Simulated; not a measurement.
The numbers below are computed, except where a source is named.
Q: Species: Pa56+. Configuration: [Ar] 3d10 4s2 4p5. Code: a radial shooting solver on a logarithmic mesh with Libxc functionals. Model: scalar-relativistic Kohn-Sham, r2SCAN, spin-polarised, spherical densities, finite nucleus; open shells are filled with parallel spins first (spin-orbit coupling, left out, can overturn this in heavy ions); meta-GGA in the generalised Kohn-Sham scheme; Fermi nuclear charge, rms radius 5.6995 fm. Some entries of the table are withheld. Estimate them.

orbital  occ.  eigenvalue (hartree)  <r^2> (bohr^2)  <1/r> (bohr^-1)
1s up       1             -4269.803       0.0002702            120.2
1s down     1             -4269.721       0.0002702            120.2
2s up       1             -890.3164        0.004029            28.39
2s down     1             -890.2969        0.004029            28.39
2p up       3             -762.0407        0.003578            23.85
2p down     3             -761.9905        0.003578            23.85
3s up       1             -306.1034         0.02508            10.65
3s down     1             -306.0592         0.02507            10.65
3p up       3                   (1)         0.02649            9.375
3p down     3                   (2)         0.02648            9.375
3d up       5             -239.0086         0.02178            8.698
3d down     5             -238.9515         0.02177            8.698
4s up       1             -146.3753         0.09823            5.151
4s down     1             -146.1182         0.09826            5.151
4p up       3             -132.8767          0.1073            4.675
4p down     2             -132.6234          0.1074            4.674

A: 
(1) 3p up eigenvalue (hartree): -269.8966
(2) 3p down eigenvalue (hartree): -269.8416

The calculation behind this took 0.15 s (wall time) on one thread (processor not recorded).
